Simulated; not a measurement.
Values are calculated unless marked as measured or tabulated.
Pu XII, configuration [Hg] 5f1 6p2. Level of theory: scalar-relativistic Kohn-Sham, LDA (Slater exchange, VWN5 correlation), spin-polarised, spherical densities, finite nucleus; open shells are filled with parallel spins first (spin-orbit coupling, left out, can overturn this in heavy ions); Fermi nuclear charge, rms radius 5.8948 fm (a radial shooting solver on a logarithmic mesh with Libxc functionals).

Radial electron density D(r) = 4 pi r^2 rho(r):

r (bohr),D(r) (e/bohr),spin D(r)
0.000534,10.69,-0.0000551
0.0007122,15.81,-0.0000781
0.0009499,23.06,-0.000106
0.001257,32.76,-0.000132
0.001676,46.05,-0.000138
0.002236,62.96,-0.0000712
0.002982,83.01,0.000196
0.003946,103.8,0.000928
0.005263,122.9,0.00278
0.007019,134.8,0.00697
0.009362,135.5,0.0156
0.01249,126.7,0.0316
0.01652,119.8,0.0552
0.02204,130.4,0.0822
0.02939,161.5,0.0917
0.0392,185.4,0.0584
0.05186,172.7,0.00327
0.06917,148.1,0.0256
0.09226,163.7,0.173
0.1231,177.3,0.239
0.1641,131.3,0.237
0.2172,112.9,0.538
0.2896,130.1,0.485
0.3863,88.15,0.0130
0.5152,47.15,0.767
0.6817,39.23,1.19
0.9093,24.12,1.35
1.213,10.69,2.70
1.617,3.830,2.06
2.157,0.6269,0.453
2.854,0.03100,0.0260
3.807,0.0002582,0.000238

D(r) has 4 maxima, at r = 0.00824, 0.0411, 0.115, 0.283 bohr, and minima at 0.0167, 0.0726, 0.202 bohr, inside which lie 1.83, 10.83, 30.12 electrons.

The run behind this took 0.35 s of wall time on one thread (processor not recorded).
